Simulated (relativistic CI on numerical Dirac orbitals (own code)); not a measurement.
Electric-dipole transitions in Es²⁸⁺

Method of calculation: Dirac-Coulomb-Breit CI, orbitals from a KLI potential per configuration, model QED (radiative potential, 1s self-energy scaled to tabulated hydrogen-like ionisation energies), unscaled Slater integrals (own radial code, finite nucleus).

CI space (outside the closed core [Kr] 4d10 4f14): 5s²5p⁶5d³, 5s²5p⁶5d²5f, 5s²5p⁵5d⁴, 5s²5p⁶5d²6s, 5s²5p⁶5d²5g, 5s5p⁶5d⁴, 5s²5p⁵5d³5f, 5s²5p⁶5d²6p, 5s²5p⁶5d5f6s, 5s²5p⁵5d³5g, 5s5p⁶5d³5f, 5s²5p⁶5d6s6p, 5s²5p⁶5d²6d, 5s²5p⁵5d³6s, 5s²5p⁶5d5f5g, 5s5p⁶5d³5g, 5s²5p⁶5d²6f, 5s²5p⁶5d²7s, 5s²5p⁶5d5g6p, 5s²5p⁶5d²7p, 5s²5p⁶5d²6g, 5s²5p⁶5d²7d, 5s²5p⁶5d5f², 5s²5p⁶5f³, 5s²5p⁶5f²6s, 5s²5p⁶5f²5g, 5s²5p⁵5d5f³, 5s²5p⁶5d6s², 5s²5p⁶5f6s², 5s²5p⁶5g6s², 5s²5p⁵5d5f6s², 5s²5p⁶5d6p², 5s²5p⁶5f6p², 5s²5p⁶6s6p², 5s²5p⁶5g6p², 5s²5p⁵5d5f6p². Double excitations out of closed p, d and f shells are left out; levels of such configurations are missing from the list, as are those of other unlisted configurations, and high levels can miss mixing partners. These lack a partner that the ground configuration has and come out too high: 5s²5p⁶5d²6p, 5s²5p⁵5d³5g, 5s5p⁶5d³5f, 5s²5p⁶5d²6d, 5s²5p⁵5d³6s.

```
λ vac (Å)                  Lower                      Upper   A (s⁻¹)        gf  Branching (%)
   49.604    5s²5p⁶5d³ ²H9/2 [5]     5s²5p⁵5d⁴ ²G°7/2 [260]  2.89e+12  8.53e+00           52.7
   49.729    5s²5p⁶5d³ ⁴F9/2 [9]    5s²5p⁵5d⁴ ²H°11/2 [288]  1.22e+12  5.42e+00           26.6
   49.823    5s²5p⁶5d³ ⁴F9/2 [9]     5s²5p⁵5d⁴ ⁴D°7/2 [286]  1.97e+12  5.87e+00           40.1
   50.226   5s²5p⁶5d³ ²F7/2 [15]     5s²5p⁵5d⁴ ²F°7/2 [297]  2.62e+12  7.92e+00           64.1
   50.244  5s²5p⁶5d³ ²H11/2 [13]    5s²5p⁵5d⁴ ²H°11/2 [288]  3.35e+12  1.52e+01           73.2
   50.278   5s²5p⁶5d³ ⁴P5/2 [12]     5s²5p⁵5d⁴ ⁴D°7/2 [286]  2.74e+12  8.32e+00           55.8
   50.286  5s²5p⁶5d³ ²H11/2 [13]     5s²5p⁵5d⁴ ²G°9/2 [287]  2.53e+12  9.59e+00           53.9
   50.436    5s²5p⁶5d³ ²D5/2 [7]     5s²5p⁵5d⁴ ²F°5/2 [268]  1.99e+12  4.54e+00           44.1
   50.440    5s²5p⁶5d³ ⁴F3/2 [1]     5s²5p⁵5d⁴ ⁴D°1/2 [237]  5.60e+12  4.27e+00           99.2
   50.784   5s²5p⁶5d³ ²G9/2 [17]    5s²5p⁵5d⁴ ²H°11/2 [336]  3.71e+12  1.72e+01           99.5
   50.797   5s²5p⁶5d³ ²G9/2 [17]     5s²5p⁵5d⁴ ⁴F°9/2 [334]  3.38e+12  1.31e+01           99.7
   50.800   5s²5p⁶5d³ ²D5/2 [19]     5s²5p⁵5d⁴ ²F°7/2 [360]  3.19e+12  9.86e+00           94.3
   50.802   5s²5p⁶5d³ ²G9/2 [17]     5s²5p⁵5d⁴ ²F°7/2 [333]  3.18e+12  9.83e+00           93.3
   51.286    5s²5p⁶5d³ ⁴F5/2 [2]     5s²5p⁵5d⁴ ⁴F°7/2 [249]  1.03e+12  3.24e+00           32.1
   51.875    5s²5p⁶5d³ ⁴F5/2 [2]     5s²5p⁵5d⁴ ⁴D°3/2 [247]  2.37e+12  3.83e+00           65.9
   51.885    5s²5p⁶5d³ ²G7/2 [4]     5s²5p⁵5d⁴ ⁴F°7/2 [249]  1.76e+12  5.69e+00           55.0
   51.893    5s²5p⁶5d³ ²H9/2 [5]     5s²5p⁵5d⁴ ²H°9/2 [250]  2.90e+12  1.17e+01           82.0
   53.208    5s²5p⁶5d³ ⁴F9/2 [9]    5s²5p⁵5d⁴ ⁴I°11/2 [258]  1.06e+12  5.39e+00           79.0
   53.427  5s²5p⁶5d³ ²H11/2 [13]    5s²5p⁵5d⁴ ²I°13/2 [264]  1.32e+12  7.93e+00          100.0
   53.572    5s²5p⁶5d³ ⁴F3/2 [1]   5s²5p⁶5d²6p ²D°3/2 [233]  1.54e+12  2.64e+00           97.4
   64.341    5s²5p⁶5d³ ⁴F5/2 [2]   5s²5p⁶5d²5f ²F°7/2 [183]  1.08e+12  5.35e+00           40.2
   64.629    5s²5p⁶5d³ ⁴F3/2 [1]   5s²5p⁶5d²5f ⁴G°5/2 [139]  3.37e+12  1.27e+01           98.3
   64.642    5s²5p⁶5d³ ²G7/2 [4]   5s²5p⁶5d²5f ²H°9/2 [192]  2.73e+12  1.71e+01           75.3
   64.666    5s²5p⁶5d³ ²H9/2 [5]   5s²5p⁶5d²5f ²H°9/2 [192]  6.06e+11  3.80e+00           16.7
   64.802    5s²5p⁶5d³ ²H9/2 [5]  5s²5p⁶5d²5f ²I°11/2 [188]  3.73e+12  2.82e+01           99.3
   64.808    5s²5p⁶5d³ ⁴F5/2 [2]   5s²5p⁶5d²5f ²F°7/2 [180]  6.37e+11  3.21e+00           40.3
   64.845    5s²5p⁶5d³ ⁴P3/2 [3]   5s²5p⁶5d²5f ²D°3/2 [184]  1.35e+12  3.40e+00           49.6
   64.969    5s²5p⁶5d³ ⁴F5/2 [2]   5s²5p⁶5d²5f ⁴G°5/2 [178]  1.75e+12  6.65e+00           56.8
   65.287    5s²5p⁶5d³ ²G7/2 [4]   5s²5p⁶5d²5f ²F°7/2 [183]  8.05e+11  4.12e+00           30.1
   65.501    5s²5p⁶5d³ ⁴P3/2 [3]   5s²5p⁶5d²5f ⁴G°5/2 [178]  1.01e+12  3.91e+00           32.8
   65.722    5s²5p⁶5d³ ⁴F3/2 [1]   5s²5p⁶5d²5f ²D°3/2 [128]  2.59e+12  6.70e+00           95.9
   66.153    5s²5p⁶5d³ ²D5/2 [7]   5s²5p⁶5d²5f ²F°7/2 [198]  1.58e+12  8.30e+00           62.5
   66.623    5s²5p⁶5d³ ⁴F7/2 [8]   5s²5p⁶5d²5f ⁴G°9/2 [208]  1.53e+12  1.02e+01           53.9
   66.623  5s²5p⁶5d³ ²H11/2 [13]  5s²5p⁶5d²5f ²I°13/2 [219]  2.75e+12  2.56e+01          100.0
   66.862    5s²5p⁶5d³ ⁴F9/2 [9]  5s²5p⁶5d²5f ⁴G°11/2 [210]  1.71e+12  1.37e+01           64.4
   66.884    5s²5p⁶5d³ ²D5/2 [7]   5s²5p⁶5d²5f ²D°3/2 [191]  1.68e+12  4.50e+00           77.3
   67.049   5s²5p⁶5d³ ²F7/2 [15]   5s²5p⁶5d²5f ²G°9/2 [220]  1.90e+12  1.28e+01           78.1
   67.090    5s²5p⁶5d³ ⁴F9/2 [9]   5s²5p⁶5d²5f ⁴G°9/2 [208]  1.17e+12  7.93e+00           41.4
   67.448   5s²5p⁶5d³ ²D5/2 [14]   5s²5p⁶5d²5f ²F°7/2 [218]  1.75e+12  9.57e+00           74.2
   68.661    5s²5p⁶5d³ ⁴F5/2 [2]   5s²5p⁶5d²5f ²G°7/2 [154]  5.16e+11  2.92e+00           41.4
   69.549    5s²5p⁶5d³ ²H9/2 [5]   5s²5p⁶5d²5f ²G°9/2 [157]  9.48e+11  6.87e+00           70.2
   71.495   5s²5p⁶5d³ ²G9/2 [17]  5s²5p⁶5d²5f ²H°11/2 [224]  1.52e+12  1.40e+01           81.7
   72.282   5s²5p⁶5d³ ²D5/2 [19]   5s²5p⁶5d²5f ²F°7/2 [230]  1.52e+12  9.51e+00           88.2
   73.308   5s²5p⁶5d³ ²G9/2 [17]   5s²5p⁶5d²5f ²G°9/2 [215]  1.20e+12  9.64e+00           69.7
   74.846  5s²5p⁶5d³ ²H11/2 [13]  5s²5p⁶5d²5f ²H°11/2 [172]  6.96e+11  7.01e+00           59.5
```

Terms are leading LS components. Brackets give the number of a level in order of energy, since labels repeat. The list gives strong lines, with weight on those to low levels, without lines whose two gauges differ by over a factor of 2.5, among the lowest 400 of 9221 levels, so that lines to higher ones, which can be the strongest, are missing. Levels whose partners in the same complex of configurations lie outside the list can be far off, and so can their lines. Rates are taken at the computed energies, electric ones in the length gauge.

At this charge energies of transitions that change n are usually good to better than 1 %, and those within a shell (Δn = 0) to a few per cent. Terms inside the open d or f shell come out 10 to 20 % too wide with unscaled integrals.

LS names give the leading component of a level, which can be under half, so a name can repeat, a term be missing and a line seem to break the LS rules.

The calculation behind this needed 25 s (wall time) on one thread of Arm Neoverse N1. The host was shared with other jobs, which can slow a run.
